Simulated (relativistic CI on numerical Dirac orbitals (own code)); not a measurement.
**One change at a time: Lv⁶⁰⁺**

Base calculation: Dirac-Coulomb-Breit CI, separate exchange-only KLI orbitals for each configuration, model QED (radiative potential, 1s self-energy scaled to tabulated hydrogen-like ionisation energies up to Z = 110 and extrapolated), unscaled Slater integrals.

Configurations in the expansion (outside the closed core [Ar] 3d10): 4s2 4p6 4d10 4f10, 4s2 4p6 4d9 4f11, 4s2 4p6 4d8 4f12, 4s2 4p6 4d10 4f9 5s, 4s2 4p6 4d10 4f8 5s2, 4s2 4p5 4d10 4f11, 4s2 4p6 4d10 4f9 5p, 4s2 4p6 4d10 4f8 5s 5p, 4s2 4p6 4d9 4f10 5s, 4s2 4p4 4d10 4f12, 4s 4p6 4d10 4f11, 4s2 4p5 4d9 4f12, 4p6 4d10 4f12, 4s 4p6 4d9 4f12, 4p6 4d10 4f11 5s, 4p6 4d10 4f11 5p, 4p6 4d10 4f10 5s2. Levels of other configurations are missing.

Variants: (1) valence Slater integrals scaled by 0.9; (2) configuration mixing switched off; (3) non-relativistic limit. Shifts of the energy above 4s2 4p6 4d10 4f10 5I_8, in cm⁻¹, for the lowest level and the first level of each name with at least 55 % of one term (blank where a level changes its place among those of its configuration and J or its character, or is not in the variant):

| Level | Base | Δ(1) | Δ(2) | Δ(3) |
| --- | --- | --- | --- | --- |
| 4s2 4p6 4d10 4f10 5I_8 | 0 | 0 | 0 | 0 |
| 4s2 4p6 4d10 4f10 3P_0 | 324793 | -26885 | +14219 | -201412 |
| 4s2 4p6 4d10 4f10 5I_7 | 371978 | +2162 | -179 | -371977 |
| 4s2 4p6 4d10 4f10 3L_9 | 452036 | -7331 | -1592 | -333899 |
| 4s2 4p6 4d10 4f10 3M_10 | 487421 | -11131 | -2634 | -345592 |
| 4s2 4p6 4d10 4f10 3P_1 | 736546 | -31153 | +9991 | -613165 |
| 4s2 4p6 4d10 4f10 5I_6 | 771232 | +1116 | +873 |  |
| 4s2 4p6 4d10 4f10 5F_2 | 831822 | -3768 | +4641 |  |
| 4s2 4p6 4d10 4f10 3M_9 | 856623 | -8784 | -2227 | -714793 |

At this charge energies of transitions that change n are usually good to better than 1 %, and those within a shell (Δn = 0) to a few per cent.

Ionisation energy from the two ground configurations alone: base 3864.92 eV.

LS names give the leading component of a level, which can be under half, so a name can repeat, a term be missing and a line seem to break the LS rules.

Cost: 4 timed runs behind this took 42 to 56 s of wall time each, on one thread (processor not recorded).
